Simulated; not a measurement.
Born–Oppenheimer molecular dynamics of BF$_{2}$H$_{3}$O (7 atoms, charge 0, multiplicity 1). It starts at the highest image of a converged band. Of that band: Neighbouring images differ by up to 1.3 eV, so the band resolves the path poorly. A vibrational analysis at the climbing image gives one clearly imaginary mode, 1319i cm⁻¹: a first-order saddle point.

These are results of UKS PBE-D4/6-31G, not measurements.

| Item | Value |
| --- | --- |
| ensemble | NVE (velocity Verlet) |
| time step | 0.5 fs |
| steps asked | 200 |
| starting velocities drawn for | 300 K |
| seed | 7426 |

Frames 5 fs apart, positions in Å, forces in eV/Å.

Velocities at 20.0 fs (Å/ps):

```
B 4.50 3.51 24.82
H 1.27 9.46 -59.75
F 1.45 0.76 -3.35
F 1.35 -0.83 -3.87
H -26.92 -10.95 -84.89
O -5.53 -1.42 0.38
H 12.24 -12.46 8.52
```

```xyz
7
Properties=species:S:1:pos:R:3:forces:R:3 time_fs=20.0 energy_less_start_eV=-0.860 T=1629
B -0.407 -0.231 -0.037 -0.35 0.56 2.83
H 0.190 0.177 -1.697 -0.30 -0.08 -0.70
F -0.736 -1.553 -0.060 -0.38 -0.62 -1.18
F -1.489 0.682 -0.014 0.88 -0.46 -0.51
H 0.757 0.245 -1.208 0.35 0.09 -0.26
O 0.773 0.005 0.712 -0.26 0.35 -0.02
H 0.720 0.624 1.472 0.06 0.17 -0.15
7
Properties=species:S:1:pos:R:3:forces:R:3 time_fs=25.0 energy_less_start_eV=-1.287 T=2291
B -0.399 -0.214 0.109 -3.31 -1.43 -0.26
H 0.107 0.215 -2.111 1.06 0.00 0.74
F -0.731 -1.551 -0.084 -0.05 0.38 -0.63
F -1.477 0.675 -0.036 0.89 -0.24 0.01
H 0.724 0.204 -1.605 -0.91 0.06 -1.08
O 0.748 0.002 0.717 2.00 0.91 1.44
H 0.799 0.592 1.495 0.32 0.31 -0.23
7
Properties=species:S:1:pos:R:3:forces:R:3 time_fs=30.0 energy_less_start_eV=-1.524 T=2658
B -0.455 -0.226 0.254 -1.82 -1.77 -1.57
H 0.084 0.252 -2.514 -1.15 0.16 -0.81
F -0.726 -1.545 -0.115 -0.02 0.63 0.13
F -1.454 0.666 -0.058 0.09 0.28 0.39
H 0.664 0.176 -2.103 1.20 -0.15 0.75
O 0.749 0.011 0.740 1.54 0.55 1.38
H 0.944 0.633 1.466 0.16 0.29 -0.27
7
Properties=species:S:1:pos:R:3:forces:R:3 time_fs=35.0 energy_less_start_eV=-1.403 T=2469
B -0.546 -0.272 0.367 2.78 0.18 -1.29
H 0.016 0.295 -2.954 0.27 -0.06 0.18
F -0.722 -1.532 -0.145 -0.25 -0.19 0.59
F -1.429 0.660 -0.075 -0.72 0.59 0.60
H 0.663 0.147 -2.582 -0.27 0.06 -0.15
O 0.770 0.027 0.784 -1.29 -0.60 0.42
H 1.115 0.736 1.370 -0.52 0.02 -0.34
7
Properties=species:S:1:pos:R:3:forces:R:3 time_fs=40.0 energy_less_start_eV=-1.023 T=1884
B -0.582 -0.315 0.449 3.63 2.03 -2.15
H -0.041 0.342 -3.375 1.07 -0.35 0.48
F -0.721 -1.522 -0.168 -0.29 -0.73 0.92
F -1.413 0.660 -0.084 -0.43 0.03 1.12
H 0.653 0.113 -3.075 -1.08 0.35 -0.45
O 0.775 0.035 0.834 -2.13 -1.34 0.18
H 1.173 0.853 1.201 -0.77 0.01 -0.10
7
Properties=species:S:1:pos:R:3:forces:R:3 time_fs=45.0 energy_less_start_eV=-1.146 T=2074
B -0.543 -0.318 0.481 1.42 1.35 -3.44
H -0.043 0.368 -3.774 -1.48 0.63 -0.43
F -0.724 -1.520 -0.179 -0.10 -0.30 1.36
F -1.402 0.661 -0.079 0.15 -0.33 1.45
H 0.587 0.100 -3.586 1.48 -0.63 0.45
O 0.750 0.025 0.888 -0.97 -0.33 0.57
H 1.054 0.960 1.003 -0.50 -0.39 0.05
7
Properties=species:S:1:pos:R:3:forces:R:3 time_fs=50.0 energy_less_start_eV=-1.311 T=2327
B -0.476 -0.294 0.440 -2.17 -1.14 -3.65
H -0.101 0.416 -4.189 0.62 -0.32 0.11
F -0.727 -1.521 -0.173 0.17 0.13 1.24
F -1.389 0.659 -0.056 0.45 -0.03 1.05
H 0.577 0.064 -4.076 -0.62 0.32 -0.10
O 0.712 0.010 0.951 1.03 1.21 0.74
H 0.833 0.990 0.827 0.53 -0.17 0.60
7
Properties=species:S:1:pos:R:3:forces:R:3 time_fs=55.0 energy_less_start_eV=-1.418 T=2493
B -0.446 -0.290 0.323 -0.79 -1.09 -0.51
H -0.128 0.454 -4.588 0.84 -0.53 0.02
F -0.729 -1.522 -0.152 0.09 -0.80 0.14
F -1.372 0.657 -0.020 -0.21 0.74 -0.02
H 0.534 0.038 -4.579 -0.84 0.53 -0.01
O 0.685 0.012 1.023 -0.01 0.96 -0.60
H 0.724 0.983 0.791 0.92 0.19 0.99
7
Properties=species:S:1:pos:R:3:forces:R:3 time_fs=60.0 energy_less_start_eV=-1.344 T=2381
B -0.432 -0.305 0.196 1.69 1.70 3.20
H -0.114 0.461 -4.994 -1.40 1.03 0.20
F -0.730 -1.535 -0.130 -0.15 -2.26 -0.83
F -1.357 0.663 0.015 -0.75 0.95 -0.86
H 0.452 0.043 -5.075 1.40 -1.03 -0.20
O 0.658 0.027 1.085 -0.93 -0.13 -2.09
H 0.810 1.005 0.975 0.14 -0.26 0.57
7
Properties=species:S:1:pos:R:3:forces:R:3 time_fs=65.0 energy_less_start_eV=-1.214 T=2179
B -0.388 -0.289 0.134 0.65 1.31 4.06
H -0.153 0.506 -5.392 0.74 -0.64 -0.24
F -0.732 -1.571 -0.117 0.49 -0.28 -0.63
F -1.351 0.681 0.040 -0.43 0.36 -1.25
H 0.422 0.010 -5.578 -0.74 0.64 0.24
O 0.619 0.040 1.119 -0.13 -0.91 -1.88
H 0.930 0.968 1.285 -0.57 -0.48 -0.30
7
Properties=species:S:1:pos:R:3:forces:R:3 time_fs=70.0 energy_less_start_eV=-1.087 T=1982
B -0.333 -0.248 0.159 -2.35 -1.06 2.43
H -0.150 0.522 -5.795 0.45 -0.46 -0.25
F -0.727 -1.612 -0.112 1.26 2.28 -0.20
F -1.350 0.704 0.050 0.20 -0.19 -1.26
H 0.350 0.006 -6.076 -0.45 0.46 0.25
O 0.579 0.040 1.125 1.29 -1.19 -0.58
H 0.937 0.840 1.544 -0.40 0.16 -0.40
7
Properties=species:S:1:pos:R:3:forces:R:3 time_fs=75.0 energy_less_start_eV=-1.001 T=1851
B -0.330 -0.228 0.234 -4.76 -2.43 -0.72
H -0.131 0.513 -6.218 -0.92 1.14 0.79
F -0.707 -1.625 -0.109 1.24 2.98 0.14
F -1.346 0.724 0.043 0.45 -0.46 -0.90
H 0.262 0.027 -6.553 0.92 -1.14 -0.79
O 0.560 0.024 1.124 3.24 -0.42 1.68
H 0.846 0.735 1.707 -0.17 0.33 -0.20
```

Of the whole run (100 fs, mean temperature of the second half 2244 K): The conserved energy stayed within 0.22 meV per atom of its start (net change -0.12 meV per atom), so the integration is sound. The system heated up, since it started high on the potential surface and ran downhill. A run of 0.1 ps of so small a system gives no equilibrium averages. The orbitals stay closed-shell, which can raise the energy where a bond breaks towards radicals; this wasn't checked here. Limits of this set-up: no polarisation functions.

Run time: 11 min on 1 thread of Intel(R) Xeon(R) Processor @ 2.50GHz (Skylake/Cascade Lake) (shared host), peak memory 0.11 GiB.
